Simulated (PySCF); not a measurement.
Job file and geometry (Å, from GFN2-xTB) of an NMR shielding run on `CC(C)[AsH]BN`, C3H11AsBN, PySCF 2.14.0, density-fitted response routines, GIAO PBE0/pcSseg-1 NMR shielding, non-relativistic, gas phase; density fitting, a coarse starting grid and PySCF grid level 2 are the driver's defaults:

```
$ OMP_NUM_THREADS=1 python probes_run.py task.json out

{"job": {"kind": "nmr", "xc": "PBE0", "basis": "pcSseg-1"}, "charge": 0, "multiplicity": 1}
C     -1.671073    -0.944524     0.502595
C     -0.808638     0.255125     0.133418
C     -1.656145     1.364532    -0.476370
As     0.628251    -0.333816    -1.163477
B      1.910133    -0.955307     0.276224
N      3.101277    -0.298304     0.505149
H     -2.453914    -0.663868     1.208261
H     -1.065285    -1.727759     0.958930
H     -2.146002    -1.355756    -0.389153
H     -0.332211     0.637164     1.043857
H     -2.126690     1.018096    -1.397083
H     -1.037369     2.230224    -0.714839
H     -2.439009     1.681720     0.213747
H      1.246987     1.054307    -1.261241
H      1.666785    -1.885539     0.955883
H      3.400990     0.501656    -0.031569
H      3.774914    -0.565919     1.205594
```

Problem. What does the program print?

Solution. 
```
coarse grid: 60368 points
cycle   1  E = -2435.6109771059  dE = -4.711e-01  |g| = 7.891e-01  |ddm| = 3.575e+00
cycle   2  E = -2435.6007009504  dE =  1.028e-02  |g| = 6.790e-01  |ddm| = 8.487e-01
cycle   3  E = -2435.6699863566  dE = -6.929e-02  |g| = 1.480e-01  |ddm| = 5.571e-01
cycle   4  E = -2435.6748843161  dE = -4.898e-03  |g| = 4.304e-02  |ddm| = 1.694e-01
cycle   5  E = -2435.6753342900  dE = -4.500e-04  |g| = 7.764e-03  |ddm| = 3.889e-02
cycle   6  E = -2435.6753511024  dE = -1.681e-05  |g| = 1.342e-03  |ddm| = 9.923e-03
cycle   7  E = -2435.6753515417  dE = -4.393e-07  |g| = 5.905e-04  |ddm| = 2.192e-03
final grid: 127992 points
cycle   8  E = -2435.6753580224  dE = -2.827e-08  |g| = 7.798e-04  |ddm| = 2.745e-03
cycle   9  E = -2435.6753578618  dE =  1.605e-07  |g| = 1.109e-03  |ddm| = 1.606e-03
cycle  10  E = -2435.6753581710  dE = -3.091e-07  |g| = 9.569e-05  |ddm| = 9.617e-04
cycle  11  E = -2435.6753581731  dE = -2.093e-09  |g| = 9.548e-06  |ddm| = 8.395e-05
cycle  12  E = -2435.6753581731  dE = -5.457e-12  |g| = 3.574e-06  |ddm| = 1.552e-05
converged SCF energy = -2435.6753581731

GIAO shielding tensors (ppm)
atom      isotropic    diamagn.    paramagn.     s11        s22        s33       span
  0 C      161.795     248.033     -86.238    146.715    152.726    185.943     39.228
  1 C      157.081     246.248     -89.166    140.557    163.620    167.067     26.510
  2 C      158.319     246.915     -88.596    138.580    150.444    185.932     47.352
  3 As    1574.606    2878.419   -1303.813   1435.284   1560.000   1728.534    293.250
  4 B       52.575     195.541    -142.966     -0.090     39.285    118.529    118.618
  5 N      139.605     315.469    -175.863     38.206    177.458    203.151    164.946
  6 H       30.466      30.103       0.363     26.132     27.231     38.033     11.901
  7 H       30.095      31.141      -1.047     24.464     29.108     36.712     12.247
  8 H       30.584      30.792      -0.208     26.835     28.997     35.920      9.085
  9 H       29.276      33.557      -4.281     24.606     28.940     34.282      9.675
 10 H       30.475      30.472       0.004     26.901     28.840     35.685      8.784
 11 H       30.356      30.744      -0.389     24.894     29.120     37.053     12.160
 12 H       30.345      29.681       0.664     25.911     27.138     37.986     12.075
 13 H       29.160      33.217      -4.057     22.237     26.435     38.808     16.571
 14 H       25.891      30.771      -4.880     22.740     25.213     29.721      6.981
 15 H       27.004      31.607      -4.604     21.619     26.496     32.897     11.277
 16 H       26.637      28.130      -1.493     21.678     22.721     35.512     13.833
```

Relativistic effects, spin–orbit coupling among them, are left out; they matter for As and for the light atoms bonded to it.

Size and cost of the density-fitted run: 181 basis functions, 24 s wall time on 1 thread of an Arm Neoverse V2, shared host; peak memory 0.82 GiB.
